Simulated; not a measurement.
Reactions of CH5NZn (`C[NH][ZnH]`).

Program: an electronic-structure code. Geometries: PBE0-D4/def2-TZVP. ΔE: electronic, gas phase. CCSD(T)/CBS is the MP2 limit (def2-TZVPP, def2-QZVPP) plus CCSD(T) − MP2 in def2-TZVPP, frozen cores. This one scheme is used for every species. DFT in def2-TZVPP. For Br outer-core shells are correlated without core-valence functions, which leaves a few kJ/mol of doubt a bond. Scalar relativity is left out up to krypton. One conformer a species, not always the lowest.

```json
{"reaction": "`C[NH][ZnH]` + HBr → `[ZnH][Br]` + CH₃NH₂", "CCSD(T)/CBS(def2) (kJ/mol)": "-148"}
{"reaction": "`C[NH][ZnH]` + `BS` → `B[S][ZnH]` + CH₃NH₂", "CCSD(T)/CBS(def2) (kJ/mol)": "?"}
{"reaction": "`C[NH][ZnH]` + `OCF` → `FC[O][ZnH]` + CH₃NH₂", "CCSD(T)/CBS(def2) (kJ/mol)": "-53"}
{"reaction": "`C[NH][ZnH]` + `FC(F)(F)S` → `CSC(F)(F)F` + `[NH2][ZnH]`", "CCSD(T)/CBS(def2) (kJ/mol)": "-53"}
```

Question: Fill in the missing values. (Best estimate.)

Answer: the program gave: `C[NH][ZnH]` + `BS` → `B[S][ZnH]` + CH₃NH₂: -82.0 kJ/mol.

Largest T1 diagnostic: 0.017, for `B[S][ZnH]`.

Wall-clock times of runs on species here: PBE0-D4/def2-TZVP vibrational analysis (9 runs), 3.5 s to 1.9 min each. They ran on 2 to 4 threads of various AMD EPYC and Intel Xeon processors (where recorded). Some shared hosts; development build.
